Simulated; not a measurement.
Molecule: C₄H₂FS, charge -1, multiplicity 1. It need not be the lowest isomer of its formula. Whether it binds its extra electron was not tested at this geometry. 
Structure (B3LYP-D3(BJ)/def2-TZVP minimum search):
```
C
C 1 1.3696
H 2 1.0813 1 127.93
H 1 1.0843 2 124.77 3 0.00
C 1 1.4250 4 124.21 2 180.00
C 5 1.3649 1 120.66 4 -180.00
F 5 1.3962 6 122.26 1 -180.00
S 6 1.7300 5 103.00 7 -180.00
```
Charge -1, spin multiplicity 1.

Total electronic energies in hartree. Valence correlation only, unless marked. No spin-orbit coupling. Non-relativistic. CBS(X,Y): correlation extrapolated as X^-3; Hartree-Fock from the larger set.

```
level                                                program  energy (Eh)
--------------------------------------------  --------------  -----------
HF/6-31G                                             unnamed   -649.36798
HF/cc-pwCVTZ                                         unnamed   -649.64306
RI-HF/aug-cc-pV(T+d)Z                                unnamed   -649.65003
PBE-D3(BJ)/def2-TZVPD                        unnamed + dftd3   -651.30735
B97M-V/def2-TZVPD                                    unnamed   -651.62224
PBE0/def2-TZVP                                       unnamed   -651.32773
B2GP-PLYP-D3(BJ)/def2-TZVPD                  unnamed + dftd3   -651.34855
PBE-QIDH/def2-TZVPD                                  unnamed   -651.20398
MP2/aug-cc-pV(D+d)Z                                  unnamed   -650.47629
RI-MP2/aug-cc-pV(Q+d)Z                               unnamed   -650.82512
SCS-MP2/cc-pVTZ                                      unnamed   -650.67015
SCS-MP2/cc-pwCVTZ                                    unnamed   -650.69494
CCSD/cc-pV(Q+d)Z                                     unnamed   -650.81138
CCSD(T)/aug-cc-pV(D+d)Z                              unnamed   -650.54249
CCSD(T)/CBS(aug-cc-pV(T+d)Z,aug-cc-pV(Q+d)Z)         unnamed    -650.9337
```

Totals of different functionals don't rank their quality; only differences between species are comparable.
